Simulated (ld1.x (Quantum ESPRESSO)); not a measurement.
# PBEsol RRKJ dataset for vanadium (V), scalar-relativistic all-electron reference.

The input file (ld1.x (Quantum ESPRESSO) 7.5):

```
&input
   title='V', zed=23., rel=1, dft='PBESOL', iswitch=3,
   config='[Ar] 3d3 4s1.75 4p0',
   nld=3, rlderiv=1.75, eminld=-7.0, emaxld=5.0, deld=0.02
 /
 &inputp
   pseudotype=2, tm=.false., rho0=0.001, lloc=1,
   nlcc=.true., new_core_ps=.true.,
   file_pseudopw='V.UPF', file_wfcaegen='ae.wfc', file_wfcncgen='nc.wfc', file_beta='beta', file_chi='chi'
 /
3
3S  1  0   2.00   0.00  1.60  1.60  0.0
3D  3  2   3.00   0.00  1.60  1.60  0.0
3P  2  1   6.00   0.00  1.55  1.55  0.0
 &test
   configts(1)='3s2 3p6 3d3 4s1.75 4p0'
 /
```

Command:

```bash
ld1.x < V.in > V.out
```

The program printed (shortened: banner, matrices, multipoles, cross overlaps and the repeated all-electron block are left out):

```
Program LD1 v.7.5
     --------------------------- All-electron run ----------------------------

     V
     scalar relativistic calculation

     atomic number is 23.00
     dft =PBESOL   lsd =0 sic =0 latt =0  beta=0.20 tr2=1.0E-14
     Exchange-correlation= PBESOL
                           (   1   4  10   8   0   0   0)
     mesh =1181 r(mesh) = 100.93793 a.u. xmin = -7.00 dx = 0.01250
     1 Ry =  13.60569312 eV, c = 137.03599908

     n l     nl                  e(Ry)          e(Ha)          e(eV)
     1 0     1S 1( 2.00)      -393.9644      -196.9822     -5360.1584
     2 0     2S 1( 2.00)       -44.3661       -22.1831      -603.6320
     2 1     2P 1( 6.00)       -37.0827       -18.5413      -504.5357
     3 0     3S 1( 2.00)        -5.2771        -2.6386       -71.7988
     3 1     3P 1( 6.00)        -3.3599        -1.6800       -45.7142
     3 2     3D 1( 3.00)        -0.5090        -0.2545        -6.9249
     4 0     4S 1( 1.75)        -0.4551        -0.2275        -6.1916
     4 1     4P 1( 0.00)        -0.1971        -0.0986        -2.6822

     final scf error:  9.0E-15 reached in  27 iterations

     Etot =   -1895.871460 Ry,    -947.935730 Ha,  -25794.645283 eV

     Ekin =    1913.195311 Ry,     956.597656 Ha,   26030.348288 eV
     Encl =   -4511.826642 Ry,   -2255.913321 Ha,  -61386.528713 eV
     Eh   =     790.815437 Ry,     395.407718 Ha,   10759.592152 eV
     Exc  =     -88.055566 Ry,     -44.027783 Ha,   -1198.057010 eV

     normalization and overlap integrals

     s(1S/1S) =  1.000000  <r> =   0.0665  <r2> =    0.0059  r(max) =   0.0435
     s(2S/2S) =  1.000000  <r> =   0.3085  <r2> =    0.1125  r(max) =   0.2565
     s(2P/2P) =  1.000000  <r> =   0.2743  <r2> =    0.0927  r(max) =   0.2074
     s(3S/3S) =  1.000000  <r> =   0.9494  <r2> =    1.0405  r(max) =   0.8204
     s(3P/3P) =  1.000000  <r> =   1.0174  <r2> =    1.2211  r(max) =   0.8411
     s(3D/3D) =  1.000000  <r> =   1.4328  <r2> =    2.7639  r(max) =   0.8954
     s(4S/4S) =  1.000000  <r> =   3.2491  <r2> =   12.1396  r(max) =   2.7237
     s(4P/4P) =  1.000000  <r> =   4.3300  <r2> =   21.9254  r(max) =   3.4974

     ------------------------ End of All-electron run ------------------------

     --------------------- Generating NC pseudopotential ---------------------

      Generating local pot.: lloc=1, matching radius rcloc =   1.5500

      Computing core charge for nlcc:

       r > 0.49 : true rho core
      Core charge pseudized with two Bessel functions
      Integrated core pseudo-charge :   8.15

      Wfc   3S  rcut= 1.591  Estimated cut-off energy=       21.44 Ry
      Using 4 Bessel functions for this wfc, rho(0) = 0.001
      This function has    0 nodes for 0 < r <    1.591

      Wfc   3D  rcut= 1.591  Estimated cut-off energy=       92.11 Ry
      This function has    0 nodes for 0 < r <    1.591

     ------------------- End of pseudopotential generation -------------------

     Computing logarithmic derivative in   1.74766
     Computing logarithmic derivative in   1.74766
     Computing the partial wave expansion
     R is outside the sphere for l=    0 j= 0.00
       no projector for channel:   1
     R is outside the sphere for l=    2 j= 0.00

     ---------------------- Testing the pseudopotential ----------------------

     V
     scalar relativistic calculation

     atomic number is 23.00   valence charge is 13.00
     dft =PBESOL   lsd =0 sic =0 latt =0  beta=0.20 tr2=1.0E-14
     mesh =1181 r(mesh) = 100.93793 xmin = -7.00 dx = 0.01250

     n l     nl             e AE (Ry)        e PS (Ry)    De AE-PS (Ry)
     1 0     3S   1( 2.00)       -5.27711       -5.27711       -0.00000
     2 1     3P   1( 6.00)       -3.35993       -3.35994        0.00001
     3 2     3D   1( 3.00)       -0.50897       -0.50897        0.00000
     2 0     4S   1( 1.75)       -0.45507       -0.44805       -0.00702  !
     3 1     4P   1( 0.00)       -0.19714       -0.19842        0.00128

     eps = 8.1E-15  iter = 17

     Etot =   -1895.871460 Ry,    -947.935730 Ha,  -25794.645283 eV
     Etotps =  -167.854181 Ry,     -83.927090 Ha,   -2283.772472 eV

     Ekin =      62.194106 Ry,      31.097053 Ha,     846.193921 eV
     Encl =    -295.488828 Ry,    -147.744414 Ha,   -4020.330310 eV
     Ehrt =     112.908757 Ry,      56.454379 Ha,    1536.201900 eV
     Ecxc =     -44.382734 Ry,     -22.191367 Ha,    -603.857863 eV
     (Ecc =     -26.401877 Ry,     -13.200938 Ha,    -359.215830 eV)
     Epseu=      -3.085482 Ry,      -1.542741 Ha,     -41.980120 eV

     ---------------------- End of pseudopotential test ----------------------
```

ld1.x takes every shell without a wave as core, so the model core holds the 4s electrons as well and exchange and correlation see them twice. This cancels in the reference configuration, but the file is broken for other ones, and its errors say nothing about a proper core correction.

Generation and configuration tests took about 1.9 s on one core of a shared server CPU.
